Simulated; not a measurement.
Relaxation of Er(SMe)3 (C₃H₉ErS₃) with UKS PBE-D4/def2-SVP.

```sh
$ dft run in.yaml --threads 4 --pin off --events-out ev --progress --plain --max-ram 9574MiB
```

```yaml
crystal:
  periodic: [false, false, false]
  atoms:
    - {symbol: Er, position_ang: [0.405030, 1.070980, 1.358680]}
    - {symbol: S, position_ang: [2.577800, -0.290250, 0.786830]}
    - {symbol: C, position_ang: [1.877750, -0.287590, -0.921920]}
    - {symbol: H, position_ang: [0.826090, -0.627570, -0.914450]}
    - {symbol: H, position_ang: [2.473960, -0.987330, -1.502400]}
    - {symbol: H, position_ang: [1.972420, 0.715300, -1.354910]}
    - {symbol: S, position_ang: [0.051820, 2.787510, -0.603700]}
    - {symbol: C, position_ang: [-1.612850, 2.179610, -1.091740]}
    - {symbol: H, position_ang: [-1.671170, 1.090920, -0.983960]}
    - {symbol: H, position_ang: [-1.751160, 2.451920, -2.134870]}
    - {symbol: H, position_ang: [-2.370030, 2.673030, -0.483960]}
    - {symbol: S, position_ang: [-1.396630, -0.814450, 1.007510]}
    - {symbol: C, position_ang: [-0.468920, -2.274810, 1.626290]}
    - {symbol: H, position_ang: [0.601440, -2.153530, 1.438690]}
    - {symbol: H, position_ang: [-0.847830, -3.137420, 1.084550]}
    - {symbol: H, position_ang: [-0.667700, -2.396300, 2.689350]}
basis:
  gaussian: {orbitals: def2-SVP}
magnetization: {spin_polarized: true, initial_magnetization: 3}
hamiltonian: {xc: pbe, dispersion: d4}
scf: {lower_state_search: "off"}
output: {orbitals: {seedname: orbitals}}
relax: {f_tol: 0.03, max_steps: 70}
```

Hardware: 4 threads of Intel Xeon 6975P-C on a shared host. Wall time 2.3 min, peak host memory 1 GiB.

Positions (Å) and forces (eV/Å) at steps 1, 2, 3, 4, 5, 6, 7, 8, 9, 10, 11, 12 of 12:

```xyz
16
step=1 energy=-63372.1304 eV
Er    0.405    1.071    1.359    0.110   -0.468   -0.829
S     2.578   -0.290    0.787   -0.347    0.435    0.494
C     1.878   -0.288   -0.922    0.134    0.178    0.459
H     0.826   -0.628   -0.914   -0.235   -0.039   -0.140
H     2.474   -0.987   -1.502    0.248   -0.485   -0.427
H     1.972    0.715   -1.355   -0.112    0.191   -0.278
S     0.052    2.788   -0.604    0.271   -0.049    0.670
C    -1.613    2.180   -1.092    0.632    0.085    0.202
H    -1.671    1.091   -0.984   -0.210   -0.444    0.004
H    -1.751    2.452   -2.135   -0.207    0.091   -0.647
H    -2.370    2.673   -0.484   -0.533    0.181    0.267
S    -1.397   -0.814    1.008    0.187    0.668    0.105
C    -0.469   -2.275    1.626   -0.257    0.514   -0.231
H     0.601   -2.154    1.439    0.503   -0.040   -0.001
H    -0.848   -3.137    1.085   -0.160   -0.622   -0.268
H    -0.668   -2.396    2.689   -0.024   -0.197    0.619
16
step=2 energy=-63372.3167 eV
Er    0.422    0.990    1.185   -0.146    0.274    0.264
S     2.567   -0.194    0.811    0.689   -0.239   -0.068
C     1.912   -0.296   -0.926    0.127    0.207    0.170
H     0.853   -0.630   -0.934   -0.142   -0.091   -0.082
H     2.508   -1.042   -1.476    0.007   -0.154   -0.046
H     1.996    0.681   -1.436    0.017   -0.014   -0.090
S     0.015    2.830   -0.475   -0.109    0.407   -0.185
C    -1.618    2.199   -1.075    0.181    0.118    0.105
H    -1.693    1.100   -0.981   -0.090   -0.139    0.009
H    -1.722    2.468   -2.138   -0.009    0.020   -0.176
H    -2.436    2.675   -0.507   -0.110    0.027    0.033
S    -1.371   -0.757    1.066   -0.388   -0.334    0.029
C    -0.484   -2.273    1.639   -0.056    0.164   -0.070
H     0.602   -2.178    1.466    0.117   -0.042    0.033
H    -0.871   -3.133    1.069   -0.063   -0.154   -0.090
H    -0.679   -2.440    2.710   -0.026   -0.049    0.163
16
step=3 energy=-63372.4232 eV
Er    0.430    0.971    1.115   -0.038    0.006   -0.108
S     2.684   -0.131    0.772    0.149    0.006   -0.083
C     2.001   -0.301   -0.952    0.224    0.108    0.046
H     0.916   -0.569   -0.938   -0.058   -0.052   -0.084
H     2.533   -1.139   -1.454   -0.182    0.089    0.077
H     2.147    0.628   -1.546   -0.006   -0.166    0.075
S    -0.073    2.942   -0.431   -0.100    0.039    0.029
C    -1.674    2.266   -1.072    0.087    0.094    0.002
H    -1.756    1.167   -0.930   -0.068   -0.019    0.011
H    -1.734    2.480   -2.158    0.010   -0.033    0.049
H    -2.528    2.760   -0.565    0.047   -0.031   -0.028
S    -1.400   -0.808    1.114   -0.080   -0.079    0.025
C    -0.514   -2.329    1.678    0.018    0.097   -0.041
H     0.582   -2.227    1.545   -0.001   -0.048    0.028
H    -0.876   -3.185    1.076    0.014   -0.007    0.000
H    -0.738   -2.525    2.745   -0.015   -0.004    0.002
16
step=4 energy=-63372.4507 eV
Er    0.437    0.885    0.951   -0.007    0.126   -0.096
S     2.809   -0.071    0.742   -0.250    0.069   -0.185
C     2.059   -0.299   -0.948    0.528   -0.112   -0.165
H     0.937   -0.443   -0.908    0.089   -0.075   -0.203
H     2.461   -1.253   -1.396   -0.362    0.513    0.229
H     2.308    0.557   -1.630   -0.173   -0.396    0.266
S    -0.148    3.028   -0.365   -0.050   -0.216    0.114
C    -1.715    2.304   -1.040   -0.067    0.105   -0.172
H    -1.839    1.219   -0.788   -0.042    0.178   -0.042
H    -1.702    2.400   -2.155   -0.018   -0.066    0.386
H    -2.595    2.866   -0.641    0.255   -0.202   -0.105
S    -1.451   -0.859    1.095    0.083    0.018   -0.012
C    -0.523   -2.346    1.682    0.014   -0.017    0.001
H     0.580   -2.208    1.617   -0.102   -0.045    0.016
H    -0.816   -3.213    1.050    0.075    0.103    0.084
H    -0.801   -2.568    2.735    0.026    0.017   -0.116
16
step=5 energy=-63372.4878 eV
Er    0.407    0.920    0.954   -0.013   -0.019   -0.072
S     2.757   -0.050    0.738   -0.092    0.022   -0.183
C     2.050   -0.325   -0.959    0.176   -0.036    0.036
H     0.929   -0.460   -0.967    0.015    0.018   -0.013
H     2.435   -1.289   -1.361   -0.097    0.140    0.073
H     2.321    0.493   -1.662   -0.042   -0.118    0.110
S    -0.166    3.059   -0.322   -0.063   -0.058    0.013
C    -1.708    2.306   -1.015    0.043    0.115   -0.068
H    -1.841    1.233   -0.737   -0.025    0.010    0.001
H    -1.670    2.365   -2.125   -0.004   -0.032    0.132
H    -2.596    2.870   -0.660    0.086   -0.076   -0.011
S    -1.439   -0.859    1.056    0.019   -0.028    0.006
C    -0.504   -2.330    1.672    0.033   -0.020    0.009
H     0.596   -2.162    1.682   -0.109   -0.022   -0.006
H    -0.728   -3.191    1.007    0.048    0.083    0.074
H    -0.843   -2.581    2.700    0.026    0.021   -0.101
16
step=6 energy=-63372.5041 eV
Er    0.359    0.900    0.901    0.008    0.031   -0.002
S     2.736    0.001    0.722   -0.045    0.005   -0.130
C     2.043   -0.344   -0.961    0.096   -0.021    0.101
H     0.915   -0.414   -0.987    0.004    0.008   -0.053
H     2.368   -1.350   -1.294   -0.033    0.035    0.012
H     2.369    0.410   -1.706   -0.036   -0.044    0.059
S    -0.171    3.090   -0.283   -0.035   -0.022    0.000
C    -1.688    2.295   -0.977    0.118    0.150    0.000
H    -1.813    1.228   -0.674   -0.031   -0.097    0.019
H    -1.643    2.322   -2.082   -0.001   -0.019   -0.023
H    -2.587    2.846   -0.642   -0.036   -0.015    0.027
S    -1.484   -0.880    0.993   -0.001   -0.059    0.000
C    -0.495   -2.297    1.648    0.034   -0.045   -0.023
H     0.594   -2.067    1.717   -0.128   -0.039   -0.010
H    -0.629   -3.169    0.969    0.042    0.124    0.103
H    -0.873   -2.572    2.655    0.045    0.008   -0.080
16
step=7 energy=-63372.5086 eV
Er    0.313    0.924    0.885    0.042   -0.011   -0.026
S     2.700    0.048    0.705    0.010    0.021    0.125
C     2.009   -0.364   -0.942   -0.076    0.076   -0.284
H     0.878   -0.397   -1.002    0.023    0.009    0.071
H     2.297   -1.390   -1.244    0.023   -0.029    0.037
H     2.356    0.349   -1.720    0.003   -0.068    0.057
S    -0.177    3.144   -0.253    0.129    0.034    0.086
C    -1.639    2.287   -0.947   -0.199   -0.096   -0.136
H    -1.732    1.198   -0.680    0.092    0.029    0.043
H    -1.617    2.325   -2.054    0.020    0.022    0.011
H    -2.572    2.767   -0.595   -0.038    0.025    0.005
S    -1.487   -0.904    0.907   -0.057   -0.003    0.016
C    -0.482   -2.273    1.625    0.017   -0.029    0.043
H     0.595   -2.012    1.723   -0.015    0.003   -0.005
H    -0.564   -3.159    0.965    0.014    0.000    0.009
H    -0.879   -2.543    2.625    0.013    0.017   -0.052
16
step=8 energy=-63372.5163 eV
Er    0.282    0.903    0.872   -0.009    0.013    0.000
S     2.679    0.063    0.701    0.029    0.007    0.013
C     2.004   -0.387   -0.949   -0.040   -0.046   -0.120
H     0.873   -0.385   -1.020    0.049    0.017   -0.001
H     2.263   -1.437   -1.198   -0.001    0.057    0.028
H     2.390    0.281   -1.748   -0.031   -0.050    0.079
S    -0.199    3.160   -0.193   -0.005   -0.012    0.014
C    -1.642    2.298   -0.943   -0.038   -0.013   -0.026
H    -1.713    1.206   -0.685    0.011   -0.004    0.011
H    -1.589    2.351   -2.048    0.015    0.022    0.008
H    -2.592    2.758   -0.605    0.014   -0.004   -0.001
S    -1.534   -0.917    0.923    0.012   -0.009    0.005
C    -0.465   -2.254    1.617   -0.010   -0.024   -0.016
H     0.599   -1.946    1.726   -0.027   -0.013    0.001
H    -0.500   -3.133    0.940    0.010    0.047    0.028
H    -0.856   -2.561    2.608    0.021    0.012   -0.021
16
step=9 energy=-63372.5189 eV
Er    0.275    0.901    0.879   -0.034    0.008    0.002
S     2.677    0.074    0.693    0.020    0.000   -0.027
C     1.988   -0.413   -0.945    0.000   -0.053   -0.021
H     0.858   -0.385   -1.015    0.030    0.001   -0.016
H     2.228   -1.475   -1.160   -0.014    0.060    0.014
H     2.389    0.223   -1.760   -0.021   -0.023    0.043
S    -0.234    3.174   -0.134   -0.032   -0.015   -0.010
C    -1.640    2.299   -0.942   -0.003   -0.015    0.009
H    -1.686    1.197   -0.716   -0.002    0.031   -0.008
H    -1.562    2.390   -2.044    0.003    0.012    0.029
H    -2.609    2.724   -0.610    0.038   -0.014   -0.015
S    -1.548   -0.912    0.923    0.027   -0.007    0.002
C    -0.450   -2.233    1.603   -0.023   -0.015   -0.027
H     0.607   -1.902    1.719   -0.013   -0.014    0.005
H    -0.460   -3.104    0.917    0.006    0.040    0.023
H    -0.835   -2.560    2.590    0.018    0.004   -0.004
16
step=10 energy=-63372.5204 eV
Er    0.252    0.907    0.880    0.021    0.017    0.002
S     2.667    0.112    0.674   -0.024   -0.009   -0.043
C     1.964   -0.441   -0.938    0.041   -0.030    0.018
H     0.835   -0.393   -1.010    0.010   -0.010   -0.016
H     2.188   -1.515   -1.106   -0.019    0.067    0.008
H     2.374    0.154   -1.778   -0.021   -0.024    0.031
S    -0.276    3.206   -0.065   -0.059   -0.050   -0.023
C    -1.629    2.309   -0.942    0.011    0.019    0.012
H    -1.642    1.197   -0.756   -0.007    0.049   -0.010
H    -1.522    2.444   -2.038   -0.019   -0.009    0.067
H    -2.622    2.687   -0.620    0.069   -0.030   -0.037
S    -1.554   -0.919    0.920    0.003   -0.011   -0.003
C    -0.431   -2.223    1.592    0.008    0.006   -0.026
H     0.620   -1.873    1.712   -0.012   -0.004    0.006
H    -0.419   -3.088    0.899   -0.006    0.015    0.008
H    -0.807   -2.565    2.576    0.005    0.001    0.005
16
step=11 energy=-63372.5212 eV
Er    0.257    0.912    0.889   -0.040    0.000   -0.012
S     2.670    0.121    0.664    0.007   -0.009   -0.030
C     1.958   -0.459   -0.934    0.020   -0.015   -0.002
H     0.829   -0.405   -1.005    0.008    0.000   -0.001
H     2.174   -1.536   -1.083   -0.007    0.046    0.006
H     2.369    0.118   -1.786   -0.016   -0.023    0.030
S    -0.309    3.215   -0.021   -0.030   -0.031   -0.017
C    -1.626    2.305   -0.933   -0.001   -0.004    0.003
H    -1.630    1.191   -0.757    0.004    0.051    0.001
H    -1.498    2.449   -2.025   -0.015    0.004    0.039
H    -2.632    2.664   -0.633    0.053   -0.018   -0.023
S    -1.558   -0.908    0.905    0.024   -0.002    0.006
C    -0.424   -2.203    1.577   -0.019   -0.003   -0.009
H     0.624   -1.847    1.697    0.003   -0.001    0.003
H    -0.406   -3.068    0.884    0.002    0.007    0.003
H    -0.797   -2.548    2.561    0.005   -0.001    0.003
16
step=12 energy=-63372.5219 eV
Er    0.246    0.915    0.883   -0.003   -0.002    0.002
S     2.666    0.141    0.653    0.002    0.003    0.004
C     1.948   -0.466   -0.929    0.005   -0.001   -0.021
H     0.820   -0.413   -1.000    0.002    0.000    0.001
H     2.163   -1.545   -1.062    0.000    0.007    0.001
H     2.356    0.095   -1.793   -0.008   -0.011    0.014
S    -0.323    3.226   -0.002    0.001   -0.001    0.000
C    -1.620    2.312   -0.934   -0.010    0.002    0.009
H    -1.616    1.198   -0.766    0.000    0.000    0.003
H    -1.485    2.465   -2.022    0.000    0.005   -0.006
H    -2.631    2.657   -0.641    0.010   -0.005   -0.007
S    -1.556   -0.916    0.902   -0.002    0.003    0.001
C    -0.417   -2.204    1.574   -0.002   -0.001   -0.003
H     0.629   -1.842    1.698    0.002   -0.001    0.000
H    -0.392   -3.067    0.880    0.003    0.000    0.001
H    -0.789   -2.554    2.557    0.001    0.001    0.000
```

In the def2 sets Er takes a core potential; there is no spin–orbit coupling. With an open 4f shell the SCF may have ended on a state above the lowest.
